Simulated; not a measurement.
# Nudged elastic band run: ClFGeH$_{4}$

The input (input.yaml):

```yaml
crystal:
  periodic: [false, false, false]
  atoms:
    - { symbol: Ge, position_ang: [0.221523, 0.0, -0.162398] }
    - { symbol: F, position_ang: [0.042451, 0.0, 1.620169] }
    - { symbol: H, position_ang: [1.752701, 0.0, -0.380805] }
    - { symbol: H, position_ang: [-0.454086, 1.294806, -0.662463] }
    - { symbol: H, position_ang: [-0.454086, -1.294806, -0.662463] }
    - { symbol: Cl, position_ang: [-2.982638, 0.0, 1.542544] }
    - { symbol: H, position_ang: [-1.715263, 0.0, 1.896415] }
basis:
  gaussian: { orbitals: def2-SVP }
hamiltonian:
  xc: pbe
  dispersion: d4
neb:
  order_check: false
  images: 5
  f_tol: 0.05
  max_iterations: 60
  final_atoms:
    - { symbol: Ge, position_ang: [-0.40689068, -0.00011278, -0.5255025] }
    - { symbol: F, position_ang: [0.05146688, -0.00156003, 2.84232628] }
    - { symbol: H, position_ang: [0.78628023, 0.00020777, 0.44560053] }
    - { symbol: H, position_ang: [-0.50506781, 1.27946206, -1.38619196] }
    - { symbol: H, position_ang: [-0.5040247, -1.27949378, -1.38660181] }
    - { symbol: Cl, position_ang: [-2.20772653, -0.0007333, 0.76045614] }
    - { symbol: H, position_ang: [-0.8034354, 0.00223006, 2.44091232] }
  initial_path:
    images:
      - { positions_ang: [[0.221523, 0.0, -0.162398], [0.042451, 0.0, 1.620169], [1.752701, 0.0, -0.380805], [-0.454086, 1.294806, -0.662463], [-0.454086, -1.294806, -0.662463], [-2.982638, 0.0, 1.542544], [-1.715263, 0.0, 1.896415]] }
      - { positions_ang: [[0.15140739, 0.0, -0.10396857], [0.01520147, 0.0, 1.7608669], [1.66352035, 0.0, -0.409473], [-0.53797847, 1.284804, -0.61540893], [-0.53797847, -1.284804, -0.61540893], [-2.78817247, 0.0, 1.27762435], [-1.5553978, 0.0, 1.89676717]] }
      - { positions_ang: [[0.08129177, 0.0, -0.04553914], [-0.01204807, 0.0, 1.90156481], [1.5743397, 0.0, -0.43814101], [-0.62187094, 1.274802, -0.56835485], [-0.62187094, -1.274802, -0.56835485], [-2.59370693, 0.0, 1.01270471], [-1.39553259, 0.0, 1.89711934]] }
      - { positions_ang: [[0.01117616, 0.0, 0.0128903], [-0.0392976, 0.0, 2.04226271], [1.48515905, 0.0, -0.46680901], [-0.7057634, 1.2648, -0.52130078], [-0.7057634, -1.2648, -0.52130078], [-2.3992414, 0.0, 0.74778506], [-1.23566739, 0.0, 1.8974715]] }
      - { positions_ang: [[-0.12817945, -3.759e-05, -0.16657397], [-0.00904277, -0.00052001, 2.30895057], [1.25219944, 6.926e-05, -0.1626725], [-0.63886487, 1.26968735, -0.80959784], [-0.63851717, -1.26969793, -0.80973446], [-2.33540311, -0.00024443, 0.75200875], [-1.09159006, 0.00074335, 2.07861844]] }
      - { positions_ang: [[-0.26753507, -7.518e-05, -0.34603824], [0.02121205, -0.00104002, 2.57563843], [1.01923984, 0.00013851, 0.14146402], [-0.57196634, 1.2745747, -1.0978949], [-0.57127094, -1.27459585, -1.09816813], [-2.27156482, -0.00048887, 0.75623245], [-0.94751273, 0.00148671, 2.25976538]] }
      - { positions_ang: [[-0.40689068, -0.00011278, -0.5255025], [0.05146688, -0.00156003, 2.84232628], [0.78628023, 0.00020777, 0.44560053], [-0.50506781, 1.27946206, -1.38619196], [-0.5040247, -1.27949378, -1.38660181], [-2.20772653, -0.0007333, 0.76045614], [-0.8034354, 0.00223006, 2.44091232]] }
```

Launched with:

```bash
$ dft run input.yaml --threads 2 --pin off --max-ram 3072MiB --backend cpu --events-out ev --progress --plain --runs-dir out
```

Output, in part (warnings, iteration lines, the closing report on the highest movable image, with atoms numbered from 0):

```
NEB end point (image 0): max|allowed force component| = 7.120e-3 eV/Å (the criterion of neb.relax_end_points is 1.000e-2)
NEB end point (image 6): max|allowed force component| = 1.059e-2 eV/Å (the criterion of neb.relax_end_points is 1.000e-2)
NEB iter   1: max|band force component| = 4.190e0 eV/Å  barrier→ = 1.5605 eV  barrier← = 1.5712 eV  Δτ_max = 0.2000 Å  (176 SCF iters)
NEB iter   2: max|band force component| = 1.653e0 eV/Å  barrier→ = 1.1169 eV  barrier← = 1.1277 eV  Δτ_max = 0.2000 Å  (140 SCF iters)
NEB iter   3: max|band force component| = 8.366e-1 eV/Å  barrier→ = 0.8537 eV  barrier← = 0.8644 eV  Δτ_max = 0.1993 Å  (132 SCF iters)
NEB iter   4: max|band force component| = 9.509e-1 eV/Å  barrier→ = 0.8210 eV  barrier← = 0.8317 eV  Δτ_max = 0.0623 Å  (133 SCF iters)
NEB iter   5: max|band force component| = 3.271e-1 eV/Å  barrier→ = 0.7799 eV  barrier← = 0.7906 eV  CI = image 3  Δτ_max = 0.0805 Å  (126 SCF iters)
NEB iter   6: max|band force component| = 2.732e-1 eV/Å  barrier→ = 0.7821 eV  barrier← = 0.7928 eV  CI = image 3  Δτ_max = 0.0150 Å  (125 SCF iters)
NEB iter   7: max|band force component| = 1.196e-1 eV/Å  barrier→ = 0.7782 eV  barrier← = 0.7889 eV  CI = image 3  Δτ_max = 0.0101 Å  (122 SCF iters)
NEB iter   8: max|band force component| = 4.095e-2 eV/Å  barrier→ = 0.7770 eV  barrier← = 0.7878 eV  CI = image 3  Δτ_max = 0.0000 Å  (244 SCF iters)
Total energy: -71793.20506690 eV, -2638.3516230265 hartree
Atom 0 at    -0.192289     0.000041    -0.150405 Å, force    -0.010219    -0.000007    -0.020295 eV/Å
Atom 1 at    -0.009823    -0.000256     1.958591 Å, force     0.041060    -0.000087     0.003294 eV/Å
Atom 2 at     1.358511     0.000212    -0.005910 Å, force     0.003609     0.000013     0.011283 eV/Å
Atom 3 at    -0.611008     1.324537    -0.824895 Å, force    -0.003031     0.000488     0.004522 eV/Å
Atom 4 at    -0.610886    -1.324672    -0.824520 Å, force    -0.002997    -0.000487     0.004521 eV/Å
Atom 5 at    -2.448865     0.000283     1.048590 Å, force    -0.009505    -0.000008    -0.016055 eV/Å
Atom 6 at    -1.075037    -0.000145     1.989548 Å, force    -0.018917     0.000087     0.012730 eV/Å
Dipole moment:     0.304358    -0.000054    -0.237555 e Å
```

It converged. A vibrational analysis at the climbing image gives 2 clearly imaginary modes (268i, 72i cm⁻¹): a point of higher order, so a lower path passes nearby. The orbitals stay closed-shell, which can raise the energy where a bond breaks towards radicals; this wasn't checked here.

Final band (atoms are numbered from 1 in the order of the input):

```tsv
image	path coordinate (Å)	energy (kJ/mol)	Ge1–F2 (Å)	Cl6–H7 (Å)	Ge1–Cl6 (Å)
0	0.00	0.0	1.79	1.32	3.63
1	0.45	8.1	1.81	1.33	3.20
2	0.90	44.7	1.90	1.42	2.83
3	1.35	75.0	2.12	1.67	2.56
4	1.89	50.1	2.53	1.87	2.34
5	2.43	13.6	2.96	2.00	2.24
6	2.96	-1.0	3.40	2.19	2.21
```

Time of the run: 49 s on 2 threads of Arm Neoverse V1, on a shared host, peak memory 0.12 GiB.
